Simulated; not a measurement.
Values are calculated unless marked as measured or tabulated.
As V, configuration [Ar] 3d10 4s1.

Code: a radial shooting solver on a logarithmic mesh with Libxc functionals. Model: Dirac Kohn-Sham, exchange-only LDA, spin-unpolarised, spherical densities, point nucleus.

Energy parts (hartree):
| part | energy |
|---|---|
| total | -2251.18660 |
| kinetic | 2303.29953 |
| electron-nucleus | -5388.73222 |
| Hartree | 910.68672 |
| exchange | -76.44063 |

Orbitals (lengths in bohr, moments of r in powers of bohr):
\begin{tabular}{lrrrr}
orbital & occ. & eigenvalue (hartree) & <r> & <r^4> \\ \hline
1s1/2 & 2 & -431.5789 & 0.04556 & 0.00002008 \\
2s1/2 & 2 & -56.30480 & 0.2028 & 0.004092 \\
2p1/2 & 2 & -50.54776 & 0.1748 & 0.002846 \\
2p3/2 & 4 & -49.20661 & 0.1785 & 0.003051 \\
3s1/2 & 2 & -8.73785 & 0.5989 & 0.2744 \\
3p1/2 & 2 & -6.80173 & 0.6097 & 0.3280 \\
3p3/2 & 4 & -6.61629 & 0.6203 & 0.3510 \\
3d3/2 & 4 & -3.28508 & 0.6660 & 0.6872 \\
3d5/2 & 6 & -3.25786 & 0.6703 & 0.7048 \\
4s1/2 & 1 & -2.05895 & 1.677 & 15.02 \\
4p1/2 & 0 & -1.61819 & 1.884 & 24.52 \\
4p3/2 & 0 & -1.59738 & 1.907 & 25.67 \\
5s1/2 & 0 & -0.87937 & 3.530 & 271.4 \\
\end{tabular}

The highest occupied level is 4s1/2 at -56.027 eV. The density falls to 0.001 e/bohr^3 at r = 2.84 bohr. Summed over all electrons, <r^2> = 12.62 bohr^2, which gives a Langevin (diamagnetic) susceptibility term of -9.99 x 10^-6 cm^3/mol. For comparison, the ionisation energy in NIST's Atomic Spectra Database is 62.8 eV (measured). In exact Kohn-Sham theory the highest level is minus the ionisation energy, but local and semilocal functionals leave it too shallow, through self-interaction and a potential that decays too fast; potentials with the right tail come closer.

Beside tabulated values, note that spin-unpolarised runs miss the spin-polarisation part of the exchange energy of open shells.

The calculation behind this took 0.11 s of wall time on one thread (processor not recorded).
